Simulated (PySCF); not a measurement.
Li, charge +1, singlet.

PySCF was given this input:
```python
from pyscf import gto, scf, dft

mol = gto.M(
    atom='''
Li    0.00000000    0.00000000    0.00000000
''',
    basis='def2-sv(p)',
    charge=1,
    verbose=4,
)

mf = dft.RKS(mol)
mf.xc = 'scan'
mf.kernel()
```

Predict the number of basis functions from SCAN/def2-SV(P) (PySCF).

9

Predict the HOMO-LUMO gap from SCAN/def2-SV(P).

64.05 eV

What total energy does SCAN/def2-SV(P) give?

-7.277468 Ha

Give the HOMO energy at the level SCAN/def2-SV(P).

-61.93 eV
